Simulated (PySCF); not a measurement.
The aim was a calculation of H4AlClO (SMILES O.[AlH2][Cl]), singlet, at a GFN2-xTB geometry (such geometries of metal compounds can be far from the true shape) with DF-MP2/def2-SVP (PySCF).

PySCF was given this input:
```python
from pyscf import gto, scf, mp

mol = gto.Mole()
mol.atom = '''
    Al    0.814851   -0.130164    0.082854
    H     1.402490   -0.754502    1.377178
    H     1.830459    0.461056   -0.932085
    Cl   -0.959352   -0.855931   -0.624425
    O     0.267672    1.557175    0.862040
    H    -0.603450    1.963623    0.938839
    H     0.945050    2.115387    1.257875
'''
mol.basis = 'def2-svp'
mol.charge = 0
mol.spin = 0
mol.verbose = 4
mol.build()

mf = scf.RHF(mol)
mf = mf.density_fit(auxbasis='def2-universal-jkfit')
mf.kernel()

pt = mp.MP2(mf)
pt.kernel()
print('E(MP2) = %.10f' % pt.e_tot)
```

What the program printed (banner, timings and long lists left out):

```
PySCF version 2.14.0

[INPUT] verbose = 4
[INPUT] num. atoms = 7
[INPUT] num. electrons = 42
[INPUT] charge = 0
[INPUT] spin (= nelec alpha-beta = 2S) = 0
[INPUT] symmetry False subgroup None
[INPUT] Mole.unit = angstrom
[INPUT] Symbol           X                Y                Z      unit          X                Y                Z       unit  Magmom
[INPUT]  1 Al     0.814851000000  -0.130164000000   0.082854000000 AA    1.539845222328  -0.245974311278   0.156571368325 Bohr   0.0
[INPUT]  2 H      1.402490000000  -0.754502000000   1.377178000000 AA    2.650321992441  -1.425802140437   2.602489244776 Bohr   0.0
[INPUT]  3 H      1.830459000000   0.461056000000  -0.932085000000 AA    3.459066192245   0.871269568087  -1.761385374815 Bohr   0.0
[INPUT]  4 Cl    -0.959352000000  -0.855931000000  -0.624425000000 AA   -1.812912537054  -1.617475171525  -1.179992235332 Bohr   0.0
[INPUT]  5 O      0.267672000000   1.557175000000   0.862040000000 AA    0.505826771215   2.942634278020   1.629019508420 Bohr   0.0
[INPUT]  6 H     -0.603450000000   1.963623000000   0.938839000000 AA   -1.140355229869   3.710709681897   1.774148585061 Bohr   0.0
[INPUT]  7 H      0.945050000000   2.115387000000   1.257875000000 AA    1.785885674020   3.997502077465   2.377039248937 Bohr   0.0

nuclear repulsion = 147.146219311928
number of shells = 34
number of NR pGTOs = 124
number of NR cGTOs = 70
basis = def2-svp
ecp = {}

******** <class 'pyscf.df.df_jk.DFRHF'> ********
method = DFRHF
initial guess = minao
damping factor = 0
level_shift factor = 0
DIIS = <class 'pyscf.scf.diis.CDIIS'>
diis_start_cycle = 1
diis_space = 8
diis_damp = 0
SCF conv_tol = 1e-09
SCF conv_tol_grad = None
SCF max_cycles = 50
direct_scf = False
Set gradient conv threshold to 3.16228e-05
Initial guess from minao.
******** <class 'pyscf.df.df.DF'> ********
auxbasis = def2-universal-jkfit
init E= -778.371723092311
  HOMO = -0.320110098917205  LUMO = 0.0543512930907868  gap/eV = 10.18961
cycle= 1 E= -778.368398730998  delta_E= 0.00332  |g|= 0.383  |ddm|= 2.19
  HOMO = -0.378000062350847  LUMO = 0.0945721772622639  gap/eV = 12.85935
cycle= 2 E= -778.408226784635  delta_E= -0.0398  |g|= 0.127  |ddm|= 0.499
  HOMO = -0.385171032536274  LUMO = 0.100535155414069  gap/eV = 13.21674
cycle= 3 E= -778.411891055444  delta_E= -0.00366  |g|= 0.0395  |ddm|= 0.138
  HOMO = -0.385879370770036  LUMO = 0.106660087891158  gap/eV = 13.40268
cycle= 4 E= -778.412310058646  delta_E= -0.000419  |g|= 0.00898  |ddm|= 0.0463
  HOMO = -0.386085133206908  LUMO = 0.10616654851593  gap/eV = 13.39485
cycle= 5 E= -778.412332342453  delta_E= -2.23e-05  |g|= 0.0016  |ddm|= 0.0112
  HOMO = -0.386048043704301  LUMO = 0.106147706026769  gap/eV = 13.39333
cycle= 6 E= -778.412333531785  delta_E= -1.19e-06  |g|= 0.000424  |ddm|= 0.00284
  HOMO = -0.386088905844328  LUMO = 0.106128355102702  gap/eV = 13.39391
cycle= 7 E= -778.412333621447  delta_E= -8.97e-08  |g|= 8.79e-05  |ddm|= 0.000783
  HOMO = -0.386085778737627  LUMO = 0.106133566389701  gap/eV = 13.39397
cycle= 8 E= -778.412333626359  delta_E= -4.91e-09  |g|= 1.26e-05  |ddm|= 0.000203
  HOMO = -0.386087872927714  LUMO = 0.106133464179232  gap/eV = 13.39402
cycle= 9 E= -778.412333626452  delta_E= -9.28e-11  |g|= 2.81e-06  |ddm|= 3.04e-05
  HOMO = -0.386087441955508  LUMO = 0.106133644467343  gap/eV = 13.39402
Extra cycle  E= -778.412333626452  delta_E= -2.27e-13  |g|= 9.94e-07  |ddm|= 4.62e-06
converged SCF energy = -778.412333626452

******** <class 'pyscf.mp.dfmp2.DFRMP2'> ********
nocc = 21, nmo = 70
E(DFRMP2) = -778.838106789759  E_corr = -0.425773163306779
E(SCS-DFRMP2) = -778.834121444874  E_corr = -0.421787818421889
E_corr(same-spin) = -0.102853820245668
E_corr(oppo-spin) = -0.322919343061111
E(MP2) = -778.8381067898
```

Question: Find the mistake and give the fix.

Answer: frozen was left out, so core electrons are correlated in a valence basis. The run ends without an error, but with the wrong result: -778.83811 Eh against -778.81658 Eh for the correct input (-13.51 kcal/mol). Signs: MP2 correlation energy -0.4258 Eh in place of -0.4042 Eh. Mend: frozen=11.
```diff
-pt = mp.MP2(mf)
+pt = mp.MP2(mf, frozen=11)
 pt.kernel()
```
